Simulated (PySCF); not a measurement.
Al(H)2(OH)(HOMe) (CH₇AlO₂), SMILES OC.[OH][AlH2] (of its parts, which are bonded in the computed structure), neutral, multiplicity 1.

The structure is a stationary point at B3LYP-D3(BJ)/def2-SVP. The structure was generated by enumeration; whether it is a known compound was not checked.

Two levels are set side by side: PBE/def2-TZVP (PySCF) and PBE0/def2-TZVP (PySCF). Same geometry, gas phase. Differences are taken from unrounded values.

```json
[
 {"quantity": "orbital gap (eV)", "PBE": "4.89"},
 {"quantity": "highest occupied level (eV)", "PBE": "-5.83"},
 {"quantity": "lowest empty level (eV)", "PBE": "-0.93"},
 {"quantity": "dipole moment (D)", "PBE": "4.16"},
 {"quantity": "mean polarisability (bohr³)", "PBE": "52.4"}
]
```

Question: These are the PBE values. What does PBE0 give? (Estimate from the structure and the level; the computed values follow.)

Answer: 
```tsv
quantity	PBE0	PBE minus PBE0
orbital gap (eV)	7.13	-2.24
highest occupied level (eV)	-7.16	1.33
lowest empty level (eV)	-0.03	-0.91
dipole moment (D)	4.25	-0.08
mean polarisability (bohr³)	49.7	2.6
```

Without exact exchange PBE keeps part of each electron's self-repulsion, which lifts occupied levels and narrows the gap. Loosely held outer electrons make PBE densities more polarisable. Differences between two approximate levels are no errors against the true value.

Rough cost on one machine, each run with all the roots and properties that it gave: PBE0 against PBE within a factor of 2.
